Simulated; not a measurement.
The numbers below are computed, except where a source is named.
Species: the tantalum ion Ta+. Configuration: [Xe] 4f14 5d3 6s1 (the NIST ground configuration).

Code: a radial shooting solver on a logarithmic mesh with Libxc functionals. Model: scalar-relativistic Kohn-Sham, PBE, spin-unpolarised, spherical densities, point nucleus.

Energy parts (hartree):
| part | energy |
|---|---|
| total | -15604.2482 |
| kinetic | 17147.8156 |
| electron-nucleus | -38522.3281 |
| Hartree | 6085.1751 |
| exchange-correlation | -314.9107 |

Orbitals (lengths in bohr, moments of r in powers of bohr; r(90%) holds 90 % of the orbital's charge):
| orbital | occ. | eigenvalue (hartree) | r(90%) | <r> |
|---|---|---|---|---|
| 1s | 2 | -2476.147 | 0.0339 | 0.01866 |
| 2s | 2 | -425.6424 | 0.122 | 0.07894 |
| 2p | 6 | -373.0032 | 0.115 | 0.07057 |
| 3s | 2 | -97.71190 | 0.300 | 0.2048 |
| 3p | 6 | -82.05808 | 0.306 | 0.2049 |
| 3d | 10 | -63.80522 | 0.288 | 0.1856 |
| 4s | 2 | -20.13295 | 0.659 | 0.4587 |
| 4p | 6 | -14.99895 | 0.709 | 0.4877 |
| 4d | 10 | -8.43026 | 0.785 | 0.5231 |
| 5s | 2 | -2.94752 | 1.58 | 1.100 |
| 5p | 6 | -1.71334 | 1.90 | 1.294 |
| 4f | 14 | -1.17255 | 1.07 | 0.6394 |
| 6s | 1 | -0.42703 | 4.48 | 3.072 |
| 5d | 3 | -0.38537 | 3.35 | 2.104 |

The highest occupied level is 5d at -10.487 eV. For comparison, the ionisation energy in NIST's Atomic Spectra Database is 16.2 eV (semi-empirical). In exact Kohn-Sham theory the highest level is minus the ionisation energy, but local and semilocal functionals leave it too shallow, through self-interaction and a potential that decays too fast; potentials with the right tail come closer.

Run on one thread of a shared host, so times are rough (AMD EPYC 7R43 64-Core Processor): 0.18 s of CPU time, 0.18 s wall, 16 iterations on 2648 mesh points.

Beside tabulated values, note that spin-unpolarised runs miss the spin-polarisation part of the exchange energy of open shells.
